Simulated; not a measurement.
Species: Ho2+. Configuration: [Xe] 4f10 6s1 (not the ground configuration).

All-electron calculation, scalar-relativistic Kohn-Sham, PBE, spin-polarised, spherical densities, finite nucleus; open shells are filled with parallel spins first (spin-orbit coupling, left out, can overturn this in heavy ions); Fermi nuclear charge, rms radius 5.2022 fm. Program: a radial shooting solver on a logarithmic mesh with Libxc functionals.

Energy parts (eV):
part                      energy
total                 -343255.56
kinetic                371162.02
electron-nucleus      -839653.44
Hartree                132570.74
exchange-correlation    -7334.88

Orbitals (lengths in bohr, moments of r in powers of bohr; r(max) is where P^2 peaks):
orbital  occ.  eigenvalue (eV)   <1/r>      <r^4>   r(max)
1s up       1        -55510.76   76.04  9.255e-07  0.01312
1s down     1        -55510.74   76.04  9.255e-07  0.01312
2s up       1        -9305.238   17.69  0.0001447  0.07462
2s down     1        -9305.189   17.69  0.0001447  0.07462
2p up       3        -8247.156   16.38  0.0001095  0.06061
2p down     3        -8247.119   16.38  0.0001095  0.06061
3s up       1        -2098.139   6.514   0.005502   0.2113
3s down     1        -2096.419   6.518   0.005490   0.2112
3p up       3        -1774.711   6.096   0.005800   0.2077
3p down     3        -1772.996   6.100   0.005785   0.2077
3d up       5        -1363.896   5.780   0.004572   0.1696
3d down     5        -1362.586   5.783   0.004555   0.1696
4s up       1        -435.3009   2.752     0.1337   0.4837
4s down     1        -431.6084   2.751     0.1339   0.4836
4p up       3        -328.7152   2.522     0.1762   0.5053
4p down     3        -325.0734   2.521     0.1766   0.5052
4d up       5        -184.6541   2.229     0.2734   0.5224
4d down     5        -181.0663   2.226     0.2757   0.5224
4f up       7         -27.5424   1.671      1.714   0.5190
4f down     3         -24.3015   1.648      2.004   0.5206
5s up       1         -72.0126   1.062      4.559    1.122
5s down     1         -70.1874   1.052      4.693    1.129
5p up       3         -46.3404  0.8946      9.012    1.273
5p down     3         -44.9176  0.8852      9.261    1.283
6s up       1         -17.2600  0.3975      184.6    2.877
6s down     0         -16.0008  0.4017      178.0    2.875

The highest occupied level is 6s up at -17.260 eV. Summed over all electrons, <r^2> = 45.37 bohr^2, which gives a Langevin (diamagnetic) susceptibility term of -35.9 x 10^-6 cm^3/mol.

Run time: the calculation behind this took 0.21 s (wall time) on one thread (processor not recorded).
